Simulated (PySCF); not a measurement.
Several orderings of computed values.

Species are written as SMILES; each is one conformer at its optimised geometry, gas phase, non-relativistic unless stated. Electronic properties by PySCF.

Dipoles, sizes and rotational constants follow the conformer. The torsions of the flexible species, by atom-mapped SMILES:
- `[CH3:1][CH2:2][NH:3][SiH2:4][CH2:5][CH3:6]`: C1–C2–N3–Si4 84°, C2–N3–Si4–C5 180°, N3–Si4–C5–C6 -175°
- `[CH3:1][NH:2][C@@H:3]([CH3:4])[SiH2:5][CH3:6]`: C1–N2–C3–C4 72°, N2–C3–Si5–C6 58°
- `[CH3:1][S@@:2](=[O:3])[c:4]1[cH:5][cH:6][o:7][n:8]1`: C1–S2–C4–C5 -126°
- `[CH3:1][c:2]1[cH:3][cH:4][cH:5][p:6][c:7]1[CH:8]=[O:9]`: P6–C7–C8–O9 180°

The conformers of `F[SiH2]N1CC[C@@H](F)C1` aren't listed.

(1) Rank by HOMO–LUMO gap, lowest first (wB97X-D/def2-SVPD at GFN2-xTB geometries).
A. `Clc1ncccn1`
B. `C([SiH2]NCC)C`
C. `F[SiH2]N1CC[C@@H](F)C1`
D. `Cc1cccpc1C=O`
E. `N(C)[C@@H](C)[SiH2]C`
F. `C[S@@](=O)c1ccon1`

(2) By how much do the two ends of that ranking differ?

(3) Rank by static isotropic polarisability, highest first (wB97X-D/def2-SVPD at GFN2-xTB geometries).
A. `F[SiH2]N1CC[C@@H](F)C1`
B. `Cc1cccpc1C=O`
C. `ClC1=NC=CC=N1`
D. `C[S@@](=O)c1ccon1`
E. `CN[C@@H](C)[SiH2]C`
F. `CCN[SiH2]CC`

(4) Give the two extremes of that set as polarisability volumes in Å³.

(5) Rank by lowest triplet excitation (Tamm–Dancoff), lowest first (TDA wB97X-D/def2-SVPD at GFN2-xTB geometries).
A. `Clc1ncccn1`
B. `C[S@@](=O)c1ccon1`
C. `CN[C@@H](C)[SiH2]C`
D. `Cc1cccpc1C=O`
E. `F[SiH2]N1CC[C@@H](F)C1`

(6) Rank by lowest singlet excitation, highest first (TDDFT wB97X-D/def2-SVPD at GFN2-xTB geometries).
A. `CN[C@@H](C)[SiH2]C`
B. `[C@H]1(CCN([SiH2]F)C1)F`
C. `c1(C)c(C=O)pccc1`
D. `Clc1ncccn1`
E. `C[S@@](=O)c1ccon1`
F. `CCN[SiH2]CC`

(7) Give the two extremes of that set as wavelengths.

(8) Rank by HOMO energy, lowest first (wB97X-D/def2-SVPD at GFN2-xTB geometries).
A. `p1c(C=O)c(ccc1)C`
B. `F[SiH2]N1CC[C@@H](F)C1`
C. `C[S@@](=O)c1ccon1`
D. `C[SiH2][C@H](C)NC`

(9) Rank by dipole moment, lowest first (wB97X-D/def2-SVPD at GFN2-xTB geometries).
A. `Clc1ncccn1`
B. `C[S@@](=O)c1ccon1`
C. `Cc1cccpc1C=O`
D. `CN[C@@H](C)[SiH2]C`

(10) By how much do the two ends of that ranking differ?

## Answers

(1) D (8.44 eV), F (9.68 eV), A (9.81 eV), E (10.43 eV), C (10.61 eV), B (10.75 eV).

(2) By 2.31 eV, between `CCN[SiH2]CC` and `Cc1cccpc1C=O`.

(3) B (108.9 au), E (85.6 au), F (84.0 au), D (78.3 au), A (76.7 au), C (70.6 au).

(4) `Clc1ncccn1`: 10.46 Å³; `Cc1cccpc1C=O`: 16.14 Å³.

(5) D (3.13 eV), A (4.05 eV), B (4.28 eV), E (5.77 eV), C (6.00 eV).

(6) F (6.24 eV), A (6.13 eV), B (6.03 eV), E (5.47 eV), D (4.54 eV), C (3.61 eV).

(7) `Cc1cccpc1C=O`: 343 nm; `CCN[SiH2]CC`: 199 nm.

(8) A (-9.21 eV), C (-9.08 eV), B (-8.70 eV), D (-8.12 eV).

(9) D (1.00 D), B (1.94 D), C (3.60 D), A (3.80 D).

(10) By 2.80 D, between `Clc1ncccn1` and `CN[C@@H](C)[SiH2]C`.

Timing: 6 timed runs behind this (TDDFT wB97X-D/def2-SVPD; inputs of 10 to 19 atoms) needed 24 to 87 s of wall time each (median 52 s), on one thread of various Arm Neoverse and Intel Xeon processors (where recorded). Some hosts were shared with other jobs.
